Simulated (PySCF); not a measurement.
The gradient vanishes at this geometry of Mg2O2 (point group D2h).

```xyz
4

Mg     0.6155    -0.9283     1.4550
O      0.6280     0.3521    -0.0294
Mg    -0.6763     0.7133    -1.4478
O     -0.7207    -0.5269     0.0740
```
Charge 0, spin multiplicity 1.

Problem. Is this stationary point a minimum or a saddle point for B3LYP-D3(BJ)/def2-SVP, restricted, density fitting as run in PySCF? Give the evidence from the Hessian.

Solution. Minimum. Vibrational wavenumbers (cm⁻¹): 54, 277, 416, 520, 590, 749. Grid noise in these wavenumbers is a few cm⁻¹. Another start of this set ends 2.37 eV lower at this level (planar, 4 bonds (2 Mg with 2 neighbours, 2 O with 2 neighbours); that end against this one: Mg–O 1.88 against 1.96 Å; sorted bond angles differing by up to 51°; D2h). The multiplicity was held at 1; other spin states were not compared, and one may lie lower.
